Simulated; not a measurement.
Values are calculated unless marked as measured or tabulated.
Species: Ta. Configuration: [Xe] 4f14 5d3 6s2.

Code: a radial shooting solver on a logarithmic mesh with Libxc functionals. Model: scalar-relativistic Kohn-Sham, revPBE, spin-polarised, spherical densities, point nucleus; open shells are filled with parallel spins first (spin-orbit coupling, left out, can overturn this in heavy ions).

Energy parts (eV):
part                       energy
total                  -424632.39
kinetic                 466642.26
electron-nucleus      -1048817.29
Hartree                 166127.74
exchange-correlation     -8585.10

Orbitals (lengths in bohr, moments of r in powers of bohr; <r^-3> diverges for s and p1/2):
1s up: occ. 1; eigenvalue (eV) -67373.54
1s down: occ. 1; eigenvalue (eV) -67373.54
2s up: occ. 1; eigenvalue (eV) -11575.23
2s down: occ. 1; eigenvalue (eV) -11575.12
2p up: occ. 3; eigenvalue (eV) -10142.21; <r^-3> 18750
2p down: occ. 3; eigenvalue (eV) -10142.13; <r^-3> 18750
3s up: occ. 1; eigenvalue (eV) -2651.498
3s down: occ. 1; eigenvalue (eV) -2651.481
3p up: occ. 3; eigenvalue (eV) -2225.370; <r^-3> 4159
3p down: occ. 3; eigenvalue (eV) -2225.349; <r^-3> 4159
3d up: occ. 5; eigenvalue (eV) -1728.716; <r^-3> 537.4
3d down: occ. 5; eigenvalue (eV) -1728.657; <r^-3> 537.4
4s up: occ. 1; eigenvalue (eV) -540.4417
4s down: occ. 1; eigenvalue (eV) -540.3702
4p up: occ. 3; eigenvalue (eV) -400.6927; <r^-3> 959.4
4p down: occ. 3; eigenvalue (eV) -400.6293; <r^-3> 959.2
4d up: occ. 5; eigenvalue (eV) -221.9375; <r^-3> 105.6
4d down: occ. 5; eigenvalue (eV) -221.8602; <r^-3> 105.6
4f up: occ. 7; eigenvalue (eV) -24.4982; <r^-3> 17.22
4f down: occ. 7; eigenvalue (eV) -24.2650; <r^-3> 17.33
5s up: occ. 1; eigenvalue (eV) -73.1868
5s down: occ. 1; eigenvalue (eV) -72.1704
5p up: occ. 3; eigenvalue (eV) -39.7938; <r^-3> 130.4
5p down: occ. 3; eigenvalue (eV) -38.3563; <r^-3> 133.8
5d up: occ. 3; eigenvalue (eV) -4.1874; <r^-3> 5.470
5d down: occ. 0; eigenvalue (eV) -2.4085; <r^-3> 5.170
6s up: occ. 1; eigenvalue (eV) -5.8448
6s down: occ. 1; eigenvalue (eV) -4.6020

The highest occupied level is 5d up at -4.187 eV. The density falls to 0.001 e/bohr^3 at r = 4.87 bohr. For comparison, the ionisation energy in NIST's Atomic Spectra Database is 7.550 eV (measured). In exact Kohn-Sham theory the highest level is minus the ionisation energy, but local and semilocal functionals leave it too shallow, through self-interaction and a potential that decays too fast; potentials with the right tail come closer. Summed over all electrons, <r^2> = 71.09 bohr^2, which gives a Langevin (diamagnetic) susceptibility term of -56.3 x 10^-6 cm^3/mol. Spin moment in Bohr magnetons: 3.

Time and hardware: the calculation behind this needed 0.42 s of wall time on one thread (processor not recorded).
